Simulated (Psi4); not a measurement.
acetic acid (C2H4O2), singlet, geometry from GFN2-xTB.

Psi4 was given this input:
```
memory 2 GB

molecule mol {
0 1
C    -0.003156    0.154997    0.002117
O     0.170393    1.342425    0.016910
O    -1.227534   -0.392074    0.003551
H    -1.907442    0.299436    0.017794
C     1.070407   -0.894122   -0.019796
H     2.047702   -0.422619   -0.020470
H     0.963023   -1.534326    0.852362
H     0.950339   -1.510550   -0.907294
}

set {
  basis pcseg-1
  reference rhf
  freeze_core true
}

energy('mp2')
print_variables()
```

### Question
What does this run give for the number of basis functions, MP2 correlation energy, total energy, nuclear repulsion energy?

### Answer

- number of basis functions: 76
- MP2 correlation energy: -0.6398 Eh
- total energy: -228.3934 Eh
- nuclear repulsion energy: 121.6529 Eh
